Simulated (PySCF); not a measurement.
A series of derivatives of C=C(C)O[SiH2-]

Parent skeleton `[CH2:1]=[C:2]([CH3:3])[O:4][SiH2-:5]`; one hydrogen on atom 5 is replaced by X. Hydrogens on one atom are averaged.

Theory: geometry from GFN2-xTB, GIAO PBE0/pcSseg-1 shieldings, in PySCF (no relativistic terms, no solvent model, one averaged value for each set of equivalent atoms, one computed conformer).

Referencing at the same level of theory: $^{13}$C (σref 186.93) and $^{29}$Si (σref 349.16) and $^{1}$H (σref 31.72) vs TMS; $^{17}$O (σref 336.08) against H2O.

Parent (X = H): C1 76.7, C2 174.0, C3 22.6, O4 143.2, Si5 -12.9, H(C1) 3.23, H(C3) 2.01, H(Si5) 6.11 ppm. Effects are Δδ = δ(X) − δ(H), positive for deshielding.

Q: Order these by the shift of C1, most shielded first.
A. X = CHF2
B. X = OH
C. X = NHCOCH3
D. X = OCH3

A: B (-4.7 ppm), D (-2.7 ppm), A (-1.1 ppm), C (+0.9 ppm).

Q: Order these by the shift of Si5, most shielded first.
A. X = CHF2
B. X = OCH3
C. X = CH2CN
D. X = NHCOCH3
E. X = 2-thienyl
F. X = CF3

A: F (+20.1 ppm), A (+31.1 ppm), E (+38.0 ppm), D (+50.6 ppm), C (+67.5 ppm), B (+82.2 ppm).

Unscaled 17O shifts of doubly bonded oxygen tend to come out too high, by tens of ppm or more. Experimental scales use liquid or dissolved standards, which lie at an offset from isolated H2O (liquid H2O: subtract about 36 ppm).

Run times: 10 timed runs behind this (PBE0/pcSseg-1 NMR shielding; inputs of 12 to 19 atoms) took 13 to 83 s of wall time each (median 41 s), on one thread of various AMD EPYC and Arm Neoverse processors. The hosts were shared, so the times are rough.
